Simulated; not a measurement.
An input meant for Ta₂O₅⁺ (charge 1, doublet).

```yaml
crystal:
  periodic: [false, false, false]
  atoms:
    - {symbol: Ta, position_ang: [0.752922, -0.296356, -0.715458]}
    - {symbol: Ta, position_ang: [-0.951548, 0.995235, 1.336783]}
    - {symbol: O, position_ang: [-0.720981, 1.072704, -0.525770]}
    - {symbol: O, position_ang: [2.303008, 0.330773, -1.327864]}
    - {symbol: O, position_ang: [0.415010, -1.859246, -1.572964]}
    - {symbol: O, position_ang: [0.502112, -0.193097, 1.286759]}
    - {symbol: O, position_ang: [-2.300513, -0.050013, 1.518523]}
basis:
  gaussian: {orbitals: def2-mTZVP}
total_charge: -1
magnetization: {spin_polarized: true, initial_magnetization: 1}
hamiltonian: {xc: {name: PBE0}, dispersion: d4}
scf: {omitted_lower_state_checks: [starts]}
```

```sh
$ dft run in.yaml --threads 4 --pin off --events-out ev --progress --plain --max-ram 4787MiB
```

Shortened log:

```
Functional definition: PBE0
1582 factors; their error is unknown
mean field evaluation 1: about -13316.8479 eV, gradient 7.9e1 eV
mean field evaluation 2: about -12847.7401 eV, gradient 3.0e2 eV
mean field evaluation 4: about -13337.9451 eV, gradient 2.7e1 eV
mean field evaluation 8: about -13340.4268 eV, gradient 1.3e0 eV
mean field evaluation 16: about -13340.4920 eV, gradient 3.7e-3 eV
mean field -13340.49199258 eV, -490.2540382170 hartree, gradient 7.5e-5 eV, S^2 0.752744; 0 other end points of the search recorded, 0 dependent functions left out
reference -13340.49203853 eV, -490.2540399057 hartree; 34, 33 occupied and 158, 159 virtual orbitals, 1582 factors
Total energy: -13340.70054720 eV, -490.2617024581 hartree
Checks for a lower state left out: starts
```

In this input the charge is far from what the species holds (-1 typed, 1 meant). The calculation finished and met its thresholds. The result belongs to that input, not to the species as meant.

In the def2 sets Ta takes a core potential; there is no spin–orbit coupling. The highest occupied level of an anion often lies above zero with these methods, and sets without diffuse functions describe the outer electron poorly.

Timing: the calculation behind this (7 atoms in its input) took 8 s on 4 threads of Arm Neoverse V1. The host was shared, so the time is rough. The program was a development build.
